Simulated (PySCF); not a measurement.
Al2(mu-OMe)2(OH)4 (C₂H₁₀Al₂O₆), SMILES C[O][Al]([OH])[OH].C[O][Al]([OH])[OH] (of the two monomers; the molecule is their bridged dimer), neutral, multiplicity 1. Atoms are numbered in the order given.

```xyz
20

Al    -0.0028    -0.0070     1.4026
Al     0.0028     0.0070    -1.4026
O     -0.5135     1.0880     0.0075
C     -0.6037     2.5096     0.0223
H     -0.0875     2.8998     0.9123
H     -1.6594     2.8223     0.0392
H     -0.1190     2.9160    -0.8788
O      1.2643     0.8028     2.2233
H      1.3738     0.7329     3.1753
O     -1.1902    -0.7711     2.3717
H     -1.9876    -1.1944     2.0446
O      0.5135    -1.0880    -0.0075
C      0.6037    -2.5096    -0.0223
H      0.0875    -2.8998    -0.9123
H      0.1190    -2.9160     0.8788
H      1.6594    -2.8223    -0.0392
O      1.1902     0.7711    -2.3717
H      1.9876     1.1944    -2.0446
O     -1.2643    -0.8028    -2.2233
H     -1.3738    -0.7329    -3.1753
```
Charge 0, spin multiplicity 1.

Coordinates come from a B3LYP-D3(BJ)/def2-SVP optimisation. The isomer is the one that the SMILES or the coordinates give; other isomers of the formula were not compared. Other conformers were not sampled.

Level of theory: TDDFT-PBE/def2-SVP (PySCF).

Vertical excitations. Gas-phase values at a fixed geometry. State labels are in the subgroup Ci.

```
state  symmetry  energy (eV)  λ (nm)      f         main pairs
-----  --------  -----------  ------  -----  -----------------
S1           Ag         5.89     211  0.000    HOMO→LUMO 100 %
S2           Au         5.94     209  0.001  HOMO−1→LUMO 100 %
S3           Ag         6.27     198  0.000   HOMO−2→LUMO 99 %
S4           Au         6.36     195  0.030   HOMO−3→LUMO 99 %
S5           Au         6.54     190  0.075   HOMO−4→LUMO 97 %
S6           Ag         6.68     186  0.000   HOMO−5→LUMO 97 %
S7           Au         6.72     184  0.041   HOMO−6→LUMO 98 %
S8           Ag         6.73     184  0.000   HOMO−7→LUMO 93 %
S9           Ag         6.85     181  0.000   HOMO−8→LUMO 95 %
S10          Au         6.96     178  0.001   HOMO→LUMO+1 99 %
T1           Ag         5.76     215      0     HOMO→LUMO 99 %
T2           Au         5.81     213      0   HOMO−1→LUMO 99 %
T3           Ag         6.11     203      0   HOMO−2→LUMO 99 %
T4           Au         6.20     200      0   HOMO−3→LUMO 99 %
```
Triplets are in the Tamm–Dancoff approximation, which puts them higher than full response would, so one can lie above its singlet here.
